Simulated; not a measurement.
Species: Bk+. Configuration: [Rn] 5f9 7s1 (the NIST ground configuration).

Method: scalar-relativistic Kohn-Sham, r2SCAN, spin-unpolarised, spherical densities, finite nucleus; meta-GGA in the generalised Kohn-Sham scheme; Fermi nuclear charge, rms radius 5.82 fm (estimated from 0.836 A^(1/3) + 0.57 fm); computed with a radial shooting solver on a logarithmic mesh with Libxc functionals.

Energy parts (hartree):
| part | energy |
|---|---|
| total | -32051.6497 |
| kinetic | 38549.0472 |
| electron-nucleus | -81900.6771 |
| Hartree | 11819.8749 |
| exchange-correlation | -519.8947 |

Orbitals (lengths in bohr, moments of r in powers of bohr):
\begin{tabular}{lrrrr}
orbital & occ. & eigenvalue (hartree) & <r^4> & <1/r> \\ \hline
1s & 2 & -4858.571 & 1.472e-07 & 135.3 \\
2s & 2 & -928.9562 & 0.00001960 & 31.95 \\
2p & 6 & -756.8417 & 0.00001889 & 25.86 \\
3s & 2 & -239.2529 & 0.0006881 & 11.73 \\
3p & 6 & -191.9176 & 0.0008569 & 10.03 \\
3d & 10 & -153.9889 & 0.0006682 & 9.234 \\
4s & 2 & -63.30032 & 0.01351 & 5.128 \\
4p & 6 & -47.82406 & 0.01924 & 4.454 \\
4d & 10 & -33.31050 & 0.02385 & 4.018 \\
4f & 14 & -18.37929 & 0.02533 & 3.676 \\
5s & 2 & -14.56568 & 0.2308 & 2.341 \\
5p & 6 & -9.68325 & 0.3847 & 2.007 \\
5d & 10 & -4.79020 & 0.7591 & 1.682 \\
5f & 9 & -0.36902 & 8.983 & 1.100 \\
6s & 2 & -2.28429 & 5.762 & 0.9915 \\
6p & 6 & -1.14471 & 15.34 & 0.7694 \\
7s & 1 & -0.33194 & 350.3 & 0.3367 \\
\end{tabular}

The highest occupied level is 7s at -9.032 eV. The electron density at the nucleus is 1.054e+07 e/bohr^3 (large components only). Summed over all electrons, <r^2> = 70.79 bohr^2, which gives a Langevin (diamagnetic) susceptibility term of -56.1 x 10^-6 cm^3/mol. For comparison, the ionisation energy in NIST's Atomic Spectra Database is 11.9 eV (semi-empirical). In exact Kohn-Sham theory the highest level is minus the ionisation energy, but local and semilocal functionals leave it too shallow, through self-interaction and a potential that decays too fast; potentials with the right tail come closer. The density falls to 0.001 e/bohr^3 at r = 4.48 bohr.

Beside tabulated values, note that spin-unpolarised runs miss the spin-polarisation part of the exchange energy of open shells, and scalar-relativistic runs lack spin-orbit coupling.

Run time: the calculation behind this took 0.16 s of wall time on one thread (processor not recorded).
